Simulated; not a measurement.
Pa4+, 87 electrons, occupied as [Rn] 5f1. Calculated with a radial shooting solver on a logarithmic mesh with Libxc functionals: scalar-relativistic Kohn-Sham, TASK exchange with Perdew-Wang LDA correlation, spin-unpolarised, spherical densities, finite nucleus; meta-GGA in the generalised Kohn-Sham scheme; Fermi nuclear charge, rms radius 5.6995 fm.

Local quantities along the radius. ELF = 1/(1 + alpha^2) is the electron localisation function; alpha = (tau - tau_W)/tau_unif compares the Pauli kinetic energy density with that of the uniform gas; s = |grad rho|/(2 (3 pi^2)^(1/3) rho^(4/3)) is the reduced gradient. tau is taken from the large components.

r (bohr)	ELF	alpha	s
0.0006383	1.000	0.01814	1.181
0.0007431	1.000	0.01899	1.086
0.0008582	1.000	0.01996	1.006
0.0009912	1.000	0.02112	0.9361
0.001145	0.999	0.02251	0.8752
0.001333	0.999	0.02431	0.8200
0.001539	0.999	0.02640	0.7756
0.001777	0.999	0.02899	0.7383
0.002053	0.999	0.03222	0.7077
0.00239	0.999	0.03657	0.6823
0.00276	0.998	0.04190	0.6643
0.003187	0.998	0.04885	0.6521
0.00371	0.997	0.05870	0.6454
0.004285	0.995	0.07147	0.6448
0.004949	0.992	0.08919	0.6499
0.005715	0.987	0.1144	0.6604
0.006653	0.977	0.1535	0.6771
0.007684	0.958	0.2092	0.6972
0.008874	0.921	0.2934	0.7191
0.01025	0.850	0.4208	0.7380
0.01193	0.722	0.6208	0.7447
0.01378	0.564	0.8788	0.7242
0.01591	0.424	1.167	0.6627
0.01838	0.346	1.375	0.5577
0.02139	0.346	1.376	0.4267
0.02471	0.420	1.175	0.3285
0.02853	0.544	0.9157	0.2836
0.03322	0.668	0.7049	0.2919
0.03836	0.734	0.6019	0.3349
0.04431	0.737	0.5969	0.3943
0.05117	0.668	0.7042	0.4513
0.05957	0.519	0.9621	0.4745
0.06879	0.384	1.266	0.4206
0.07945	0.355	1.347	0.3019
0.09176	0.453	1.098	0.2128
0.1068	0.615	0.7918	0.2178
0.1234	0.702	0.6520	0.2923
0.1425	0.677	0.6914	0.3926
0.1659	0.505	0.9892	0.4648
0.1915	0.326	1.439	0.3982
0.2212	0.333	1.414	0.2198
0.2555	0.521	0.9582	0.1516
0.2974	0.688	0.6733	0.2265
0.3435	0.712	0.6364	0.3522
0.3967	0.612	0.7970	0.4855
0.4581	0.416	1.185	0.5550
0.5333	0.314	1.479	0.4533
0.6159	0.437	1.135	0.3293
0.7113	0.616	0.7892	0.3517
0.8215	0.644	0.7434	0.4622
0.9564	0.522	0.9565	0.5790
1.104	0.385	1.264	0.6063
1.276	0.379	1.281	0.5461
1.485	0.532	0.9384	0.5378
1.715	0.679	0.6877	0.6630
1.981	0.723	0.6188	0.9210
2.287	0.657	0.7224	1.361
2.663	0.444	1.118	2.191
3.075	0.172	2.191	3.669
3.552	0.032	5.499	6.536
4.102	0.003	17.60	12.65
4.775	0.000	82.03	28.30
5.514	0.000	483.6	67.34

On this mesh the ELF has minima near r = 0.021, 0.079, 0.19, 0.53, 1.3 bohr, which separate the shells, and maxima near 0.044 (0.74), 0.12 (0.70), 0.34 (0.71), 0.82 (0.64), 2.0 (0.72).

The run behind this took 0.22 s (wall time) on one thread of Arm Neoverse N1. The host was shared with other jobs, which can slow a run.
